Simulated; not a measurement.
Correlation energies from several functionals, in hartree. Species: Zr4+ [Kr]; Og [Rn] 5f14 6d10 7s2 7p6; Db5+ [Rn] 5f14; Pb4+ [Xe] 4f14 5d10; Rb+ [Kr]. All-electron calculation, non-relativistic Kohn-Sham, r2SCAN, spin-polarised, spherical densities, point nucleus; meta-GGA in the generalised Kohn-Sham scheme. Program: a radial shooting solver on a logarithmic mesh with Libxc functionals. Every spin shell is full or empty, so the densities are truly spherical. Functionals are evaluated on that one density, not self-consistently.

\begin{tabular}{lrrrrr}
functional & Zr4+ & Og & Db5+ & Pb4+ & Rb+ \\ \hline
PW92 & -3.4744 & -12.885 & -11.106 & -8.3694 & -3.3273 \\
Chachiyo & -3.4279 & -12.760 & -10.999 & -8.2812 & -3.2797 \\
PBEsol & -2.1183 & -8.7236 & -7.4342 & -5.5084 & -2.0467 \\
LYP & -1.8254 & -6.5797 & -5.6668 & -4.3243 & -1.7730 \\
PW91 & -2.0196 & -8.3917 & -7.1560 & -5.2910 & -1.9452 \\
AM05 & -3.2183 & -12.235 & -10.532 & -7.8971 & -3.0773 \\
TPSS & -1.8598 & -7.8543 & -6.6840 & -4.9287 & -1.7973 \\
revTPSS & -1.8838 & -7.9088 & -6.7263 & -4.9653 & -1.8234 \\
r2SCAN & -1.8581 & -7.9053 & -6.7325 & -4.9410 & -1.7974 \\
B95 & -2.2744 & -9.8526 & -8.4093 & -6.1390 & -2.1585 \\
Tao-Mo & -1.7792 & -7.7231 & -6.5715 & -4.8234 & -1.7153 \\
\end{tabular}

Timing: 5 timed runs behind this took 0.27 to 0.55 s of wall time each (median 0.41 s), on one thread (processor not recorded).
